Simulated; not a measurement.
One change: `CS[Si]O[SiH3]` becomes `[SiH]O[SiH3]`.

PBE0-D4/def2-TZVP geometries, multiplicity 1. Each molecule was computed in one conformer, which needn't be the lowest.

```json
{"property": "zero-point energy (PBE0-D4/def2-TZVP) / kJ/mol", "`CS[Si]O[SiH3]`": "182.1"}
{"property": "ideal-gas entropy at 298 K and 1 bar (rigid rotor, harmonic PBE0-D4/def2-TZVP) / J/(mol·K)", "`CS[Si]O[SiH3]`": "397"}
{"property": "LUMO energy (PBE/def2-TZVPP) / eV", "`CS[Si]O[SiH3]`": "-2.39"}
{"property": "HOMO energy (ωB97M-V/def2-TZVPP) / eV", "`CS[Si]O[SiH3]`": "-8.77"}
{"property": "size of the dipole moment (B3LYP/def2-TZVPP) / D", "`CS[Si]O[SiH3]`": "1.85"}
{"property": "HOMO–LUMO gap (ωB97M-V/def2-TZVPP) / eV", "`CS[Si]O[SiH3]`": "9.09"}
```

(1) Give the same properties after the change, and the shifts. (Best estimate.)

Answers

(1) The calculation gave: 
```json
{"property": "zero-point energy (PBE0-D4/def2-TZVP) / kJ/mol", "`[SiH]O[SiH3]`": "95.4", "shift": "-86.7"}
{"property": "ideal-gas entropy at 298 K and 1 bar (rigid rotor, harmonic PBE0-D4/def2-TZVP) / J/(mol·K)", "`[SiH]O[SiH3]`": "307", "shift": "-90"}
{"property": "LUMO energy (PBE/def2-TZVPP) / eV", "`[SiH]O[SiH3]`": "-3.09", "shift": "-0.70"}
{"property": "HOMO energy (ωB97M-V/def2-TZVPP) / eV", "`[SiH]O[SiH3]`": "-8.67", "shift": "0.10"}
{"property": "size of the dipole moment (B3LYP/def2-TZVPP) / D", "`[SiH]O[SiH3]`": "0.75", "shift": "-1.10"}
{"property": "HOMO–LUMO gap (ωB97M-V/def2-TZVPP) / eV", "`[SiH]O[SiH3]`": "8.44", "shift": "-0.65"}
```

With PBE0 the HOMO rises by 0.14 eV and the LUMO falls by 0.61 eV, so the gap narrows by about 0.75 eV. PBE moves the HOMO by 0.17 eV and ωB97M-V by 0.10 eV. The zero-point energy changes by -86.7 kJ/mol with -12 modes. Dipoles are sizes alone; their direction can turn. Modes under 60 cm⁻¹, often nearly free rotors, make the harmonic entropy too high.

B3LYP here is the variant with VWN-RPA as its local correlation; programs differ in this.

Positive LUMOs are unbound, so they and the gaps depend on the basis.

Wall times of runs on species here (7 to 11 atoms): PBE0-D4/def2-TZVPP single point (2 runs), 1.7 to 2.9 s each; B97M-V/def2-TZVPP single point (2 runs), 4.5 to 6 s each; wB97M-V/def2-TZVPP single point (2 runs), 6 to 8.5 s each; PBE0-D4/def2-TZVP relaxation (2 runs), 13 to 46 s each; PBE0-D4/def2-TZVP vibrational analysis (2 runs), 63 s to 2.1 min each. They ran on 2 to 4 threads of Intel Xeon Platinum 8488C (where recorded). Some hosts were shared with other jobs. The program was a development build.
